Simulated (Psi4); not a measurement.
Input for Psi4:
```
memory 2 GB

molecule mol {
0 1
  C    -2.387032   -1.154519   -0.022824
  C    -0.914040   -1.110451   -0.377848
  C    -0.049114   -2.338858   -0.027465
  C     1.021308   -1.402614    0.556359
  C    -0.009915   -0.274324    0.536987
  Br    0.586538    1.453958   -0.158086
  H    -2.522981   -1.440274    1.018693
  H    -2.843185   -0.178591   -0.177132
  H    -2.902457   -1.878909   -0.649431
  H    -0.791385   -0.825686   -1.424559
  H    -0.515267   -2.966439    0.729302
  H     0.262994   -2.958383   -0.864276
  H     1.844544   -1.229257   -0.133764
  H     1.425152   -1.661070    1.533314
  H    -0.453491   -0.065331    1.509606
}

set basis def2-sv(p)
set reference rks

energy('pbe')
print_variables()
```

**Question.** What is the computed number of basis functions (PBE/def2-SV(P) (Psi4))?

**Answer.** 120

**Question.** Estimate the total energy that PBE/def2-SV(P) returns for this input.

**Answer.** -5537.900458 Ry

**Question.** Estimate the dipole moment that PBE/def2-SV(P) returns for this input.

**Answer.** 2.04 D

**Question.** Estimate the nuclear repulsion energy that PBE/def2-SV(P) returns for this input.

**Answer.** 410.6365 Eh
